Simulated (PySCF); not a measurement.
How methods differ on the ionisation energy of Ac(71+)

Ac(71+) [Ar] (1S) → Ac(72+) [Ne] 3s2 3p5 (2P), as a difference of total energies. All numbers are calculated (PySCF 2.14, the spin-free X2C one-electron Hamiltonian (Gaussian nucleus), in an uncontracted even-tempered set (17 s from 23 bohr⁻², ratio 2.5; 13 p from 30 bohr⁻², ratio 2.5; 4 d from 120 bohr⁻², ratio 2.7; 4 f from 180 bohr⁻², ratio 2.7)). Correlated levels: outer shells: 1s2 frozen; virtual orbitals above 40 to 60 times the deepest correlated orbital energy dropped. The calculations carry no spin-orbit coupling.

```tsv
method	ionisation energy (eV)
UHF	9235.1
LDA	9234.5
PBE	9235.9
r2SCAN	9237.9
B97-3	9236.3
MP2 (outer shells)	9236.3
SCS-MP2 (outer shells)	9236.2
```

Estimate what PW91 gives.

9236.9 eV, closest to MP2 (outer shells) among the rows shown.

Estimate what PBE0 gives.

9236.3 eV, closest to B97-3 among the rows shown.

A first-order spin-orbit estimate (lowest level to lowest level, LS coupling) adds -256.3 eV.

Breit and QED terms and the two-electron picture change are absent.

For comparison: 8970 ± 60 eV (theoretical estimate listed by NIST; NIST Atomic Spectra Database, ionization energies).
